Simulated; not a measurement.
```yaml
crystal:
  periodic: [false, false, false]
  atoms:
    - {symbol: Ti, position_ang: [-0.159529, 0.254833, -0.318216]}
    - {symbol: O, position_ang: [1.504116, 0.527406, -0.835536]}
    - {symbol: C, position_ang: [2.959119, 0.422698, -0.836245]}
    - {symbol: O, position_ang: [-1.304573, 0.966608, -1.405588]}
    - {symbol: C, position_ang: [-1.439933, 1.739290, -2.614665]}
    - {symbol: O, position_ang: [-0.405600, -1.543317, -0.113139]}
    - {symbol: Si, position_ang: [-0.792413, -2.574510, 1.208530]}
    - {symbol: O, position_ang: [-0.885473, -1.684163, 2.623924]}
    - {symbol: Si, position_ang: [-0.820926, 0.074449, 2.898951]}
    - {symbol: O, position_ang: [-0.428608, 0.796982, 1.374957]}
    - {symbol: H, position_ang: [3.267092, 1.030440, -1.726739]}
    - {symbol: H, position_ang: [3.253666, -0.509050, -0.855191]}
    - {symbol: H, position_ang: [3.375017, 1.004440, 0.101722]}
    - {symbol: H, position_ang: [-2.026581, 2.650534, -2.377527]}
    - {symbol: H, position_ang: [-1.980430, 1.060101, -3.338985]}
    - {symbol: H, position_ang: [-0.479392, 2.018204, -3.049061]}
    - {symbol: H, position_ang: [0.314123, -3.580985, 1.340334]}
    - {symbol: H, position_ang: [-2.081273, -3.247159, 0.921785]}
    - {symbol: H, position_ang: [-2.133339, 0.487381, 3.366819]}
    - {symbol: H, position_ang: [0.361503, 0.284967, 3.856422]}
basis:
  gaussian: {orbitals: cc-pVDZ, nuclear_model: gaussian}
total_charge: -1
magnetization: {spin_polarized: true, initial_magnetization: 1}
hamiltonian: {xc: {name: revPBE}}
scf: {omitted_lower_state_checks: [starts]}
output: {forces: true}
```

```sh
$ dft run in.yaml --threads 2 --pin off --events-out ev --progress --plain --max-ram 22528MiB --backend cuda --devices 0, --max-vram 18GiB
```

Shortened log:

```
Functional definition: revPBE
2556 factors; their error is unknown
mean field evaluation 1: about -51325.4549 eV, gradient 6.3e1 eV
mean field evaluation 2: about -51137.7097 eV, gradient 2.1e2 eV
mean field evaluation 4: about -51333.8032 eV, gradient 4.0e1 eV
mean field evaluation 8: about -51341.9238 eV, gradient 8.3e0 eV
mean field evaluation 16: about -51342.2614 eV, gradient 6.0e-2 eV
mean field evaluation 32: about -51342.1719 eV, gradient 9.6e-4 eV
mean field -51342.17188403 eV, -1886.7900157639 hartree, gradient 5.4e-6 eV, S^2 0.751859; 0 other end points of the search recorded, 0 dependent functions left out
reference -51342.17201626 eV, -1886.7900206234 hartree; 57, 56 occupied and 170, 171 virtual orbitals, 2556 factors
Total energy: -51342.17201626 eV, -1886.7900206234 hartree
Atom 0 at    -0.159529     0.254833    -0.318216 Å, force     1.856962    -0.506787    -0.380118 eV/Å
Atom 1 at     1.504116     0.527406    -0.835536 Å, force     2.874411     0.009298    -0.586040 eV/Å
Atom 2 at     2.959119     0.422698    -0.836245 Å, force    -3.168114     7.679451     0.996113 eV/Å
Atom 3 at    -1.304573     0.966608    -1.405588 Å, force    -2.124187     2.047721    -2.772268 eV/Å
Atom 4 at    -1.439933     1.739290    -2.614665 Å, force    -0.857893    -1.465223     0.923314 eV/Å
Atom 5 at    -0.405600    -1.543317    -0.113139 Å, force    -0.677382    -2.611738     0.951413 eV/Å
Atom 6 at    -0.792413    -2.574510     1.208530 Å, force     0.842436     1.306995    -1.517094 eV/Å
Atom 7 at    -0.885473    -1.684163     2.623924 Å, force    -0.258038     1.025777     1.556409 eV/Å
Atom 8 at    -0.820926     0.074449     2.898951 Å, force     1.742938    -1.353651    -2.469941 eV/Å
Atom 9 at    -0.428608     0.796982     1.374957 Å, force    -0.944911     0.560387     3.970875 eV/Å
Atom 10 at     3.267092     1.030440    -1.726739 Å, force     0.413895    -0.428697     0.114218 eV/Å
Atom 11 at     3.253666    -0.509050    -0.855191 Å, force     1.920662    -5.924922    -0.169352 eV/Å
Atom 12 at     3.375017     1.004440     0.101722 Å, force    -0.390435    -0.927762    -1.070814 eV/Å
Atom 13 at    -2.026581     2.650534    -2.377527 Å, force    -0.157859     0.152740    -0.207279 eV/Å
Atom 14 at    -1.980430     1.060101    -3.338985 Å, force     0.051127     0.590787    -0.019519 eV/Å
Atom 15 at    -0.479392     2.018204    -3.049061 Å, force     0.694686     0.181629    -0.173326 eV/Å
Atom 16 at     0.314123    -3.580985     1.340334 Å, force     0.087807    -0.346743     0.162498 eV/Å
Atom 17 at    -2.081273    -3.247159     0.921785 Å, force    -0.557564    -0.418743     0.042576 eV/Å
Atom 18 at    -2.133339     0.487381     3.366819 Å, force    -0.849180     0.384390     0.624995 eV/Å
Atom 19 at     0.361503     0.284967     3.856422 Å, force    -0.499362     0.045088     0.023342 eV/Å
Dipole moment:    -0.066091    -0.115334     0.258812 e Å
Checks for a lower state left out: starts
```

Run time 4.1 s (2 threads of AMD EPYC 7R13 on a shared host and a share (18 GiB) of an NVIDIA H100 80GB HBM3), peak host memory 0.96 GiB.

The highest occupied level of an anion often lies above zero with these methods, and sets without diffuse functions describe the outer electron poorly.

The dipole of an ion depends on the origin.
